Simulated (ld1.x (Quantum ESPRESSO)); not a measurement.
## fermium (Fm), TM: configuration errors across variants

fermium, norm-conserving Troullier–Martins (Kleinman–Bylander form), made with ld1.x (Quantum ESPRESSO) 7.5 (PW91, scalar-relativistic). Core [Rn], reference 5f11 6d1 7s2 7p0. Waves: 7s (bound): rc 2.55 bohr; 7p (bound, empty): rc 4.20 bohr; 6d (bound): rc 3.20 bohr; 5f (bound): rc 1.25 bohr. Local part: all-electron potential smoothed inside 2.65 bohr (lloc = -2). Core correction: Bessel-smoothed model core inside 1.00 bohr.

All-electron excitation energies from the reference (eV): (1) 5f12 6d0 7s2 7p0 -6.367; (2) 5f12 6d0 7s1 7p0 0.410; (3) 5f12 6d0 7s0 7p0 13.093; (4) 5f11 6d0 7s2 7p0 4.872; (5) 5f10 6d0 7s0 7p0 83.537; (6) 5f11 6d0 7s0 7p0 40.338; (7) 5f12 6d0 7s0 7p2 0.793.

Tests that are not counted but printed errors over 1 eV. “local potential the d channel”: 5f12 6d0 7s2 7p0 (solver errors, printed error -1803 eV); 5f12 6d0 7s1 7p0 (solver errors, printed error -1805 eV). “wave 7s (bound): rc 2.55 bohr becomes 7s (bound): rc 1.68 bohr”: 5f12 6d0 7s2 7p0 (solver errors, printed error -1816 eV); 5f12 6d0 7s1 7p0 (solver errors, printed error -1654 eV).

2 further variants failed, have other tests or too few solved ones, and are left out.

A true bound ghost makes a file unfit for plane-wave use even where its test errors are small: the radial tests pick states by their node count and pass the ghost by. Where a test does run into it, the solver fails or the error is huge.

Errors AE − PS in meV (a dash: test not solved or not reliable):

```tsv
change	(1)	(2)	(3)	(4)	(5)	(6)	(7)	bound ghosts
base	-597	-661	-738	-5.6	-1970	-275	-606	none
wave 7p (bound): rc 4.20 bohr becomes 7p (bound): rc 2.90 bohr	-597	-661	-738	-5.5	-1970	-275	-702	none
core correction Bessel-smoothed model core inside 0.78 bohr	-598	-662	-738	-5.6	-1971	-275	-607	none
all radii but the core radius scaled by about 0.93 (s 2.36, p 3.90, d 2.96, f 1.16 bohr); local potential all-electron potential smoothed inside 2.46 bohr (lloc = -2)	-500	-573	-637	+21	-2015	-280	-509	none
wave 5f (bound): rc 1.25 bohr becomes 5f (bound): rc 1.16 bohr	-600	-664	-742	-5.6	-1973	-275	-610	none
local potential the d channel	–	–	-628	-54	-1792	-272	-498	s
wave 7s (bound): rc 2.55 bohr becomes 7s (bound): rc 1.68 bohr	–	–	-524	-49	-2679	-450	-409	s
```

**Question.** Give the same row for: local potential all-electron potential smoothed inside 2.74 bohr (lloc = -2).

**Answer.** -629, -690, -764, -10, -2015, -276, -632; bound ghosts: none.

Timing: 8 timed runs behind this needed 2 to 2.7 s of wall time each (median 2 s), on one thread (processor not recorded).
